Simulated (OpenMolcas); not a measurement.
**At2+: effect of the active space**

* Program: OpenMolcas
* Method: XMS-CASPT2 or its RAS form, IPEA 0.25 Eh, imaginary shift 0.1 Eh
* Basis: ANO-RCC-VTZP
* Scalar Hamiltonian: DKH2, point nucleus
* Spin-orbit coupling: state interaction with AMFI integrals over the reference wave functions, term energies averaged over their components

A. 3 electrons in 3 orbitals (6p); 2S+1 = 4 odd, 1 root; 2S+1 = 2 odd, 8 roots; closed shells correlated: 5d 6s; CASPT2 step about 1.6 core-seconds
B. 5 electrons in 9 orbitals (RAS2 6s 6p; RAS3 6d, at most 2 electrons); 2S+1 = 4 odd, 1 root; 2S+1 = 2 odd, 8 roots; 2S+1 = 4 even, 3 roots; 2S+1 = 2 even, 8 roots; closed shells correlated: 5d; CASPT2 step about 18 core-seconds

Energies in cm-1 above 6s2 6p3 2D* 3/2.

```csv
Level,A,B
6s2 6p3 2D* 3/2 [55 %],0.0,0.0
6s2 6p3 2D* 5/2,5870,6020
6s2 6p3 2P* 1/2,14990,15920
6s2 6p3 2P* 3/2 [62 %],34870,35020
```

A puts 6s2 6p3 4S* 3/2 [49 %] lowest. B puts 6s2 6p3 4S* 3/2 [52 %] lowest.

Between A and B the level of the table that moves most is 6s2 6p3 2P* 1/2, by 920 cm-1 (lowest in A, highest in B). Moves below CASPT2's spread within the term are not significant.

CASPT2 breaks the degeneracy within a term, and the mean is taken; among the terms shown or strongly mixed into the levels shown the widest spread is 1800 cm-1 (6s2 6p3 2D*, A). Spin-orbit splittings of 6p shells tend to come out small when the coupling is added on scalar orbitals. With the s shell closed, the reference lacks s² → p² mixing (holds for A). The run also gave levels led by 6s2 6p2 6d, which use shells meant for correlation; these and all levels above them are left out (holds for B). Levels of configurations outside the active space are missing. The table leaves out levels that lie high or whose names do not pair safely across all columns.

A share in square brackets marks a mixed level and gives the weight of the term that names it, the lowest over the columns. * marks odd parity.
